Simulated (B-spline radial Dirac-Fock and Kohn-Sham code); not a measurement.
## Magnetic form factor of the 6d shell of Sg

System: atomic seaborgium, configuration [Rn] 5f14 6d4 7s1 7p1 (not the ground configuration).

Input of the calculation (task.json; shells as n, l, electrons):

```json
{"items": [{
  "Z": 106,
  "q": 0,
  "cfg": [[1, 0, 2], [2, 0, 2], [2, 1, 6], [3, 0, 2], [3, 1, 6], [3, 2, 10], [4, 0, 2], [4, 1, 6], [4, 2, 10], [4, 3, 14], [5, 0, 2], [5, 1, 6], [5, 2, 10], [5, 3, 14], [6, 0, 2], [6, 1, 6], [6, 2, 4], [7, 0, 1], [7, 1, 1]],
  "A": 269,
  "rrms": 5.9666,
  "do": ["scatter"],
  "s": [0.0, 0.04, 0.06, 0.07, 0.09, 0.11, 0.14, 0.17, 0.21, 0.26, 0.33, 0.41, 0.51, 0.64, 0.79, 0.99, 1.23, 1.54, 1.92, 2.39, 2.99, 3.73],
  "pz": [0, 0.1, 0.14, 0.2, 0.29, 0.42, 0.6, 0.85, 1.2, 1.7, 2.5, 3.6, 5.1, 7.3, 10.0, 15.0, 21.0, 30.0, 43.0, 62.0, 89.0],
  "hv_scatter": [1000, 5000, 10000, 30000, 100000, 200000, 500000, 1000000]
}]}
```

Run with: `python xray_run.py task.json out`

Method: Dirac-Fock orbitals of the configuration average with a finite nucleus. Computed with an atomic code on a B-spline grid. ⟨j_K⟩ is the integral of the 6d radial density with the spherical Bessel function j_K(4πsr), s = sin θ/λ.

```
s (Å⁻¹)     ⟨j0⟩     ⟨j2⟩     ⟨j4⟩
      0   1.0000   0.0000   0.0000
   0.04   0.9328   0.0264   0.0003
   0.06   0.8557   0.0556   0.0015
   0.07   0.8095   0.0724   0.0027
   0.09   0.7067   0.1078   0.0066
   0.11   0.5974   0.1421   0.0129
   0.14   0.4367   0.1845   0.0265
   0.17   0.2947   0.2108   0.0437
   0.21   0.1480   0.2197   0.0681
   0.26   0.0338   0.1982   0.0934
   0.33  -0.0299   0.1394   0.1104
   0.41  -0.0316   0.0723   0.1046
   0.51  -0.0058   0.0182   0.0769
   0.64   0.0160  -0.0058   0.0374
   0.79   0.0165  -0.0028   0.0089
   0.99   0.0047   0.0073  -0.0020
   1.23  -0.0020   0.0083   0.0016
   1.54   0.0003   0.0023   0.0055
```

Radial moments of the shell: ⟨r²⟩ = 5.929, ⟨r⁴⟩ = 66.58, ⟨r⁶⟩ = 1343 in powers of bohr.
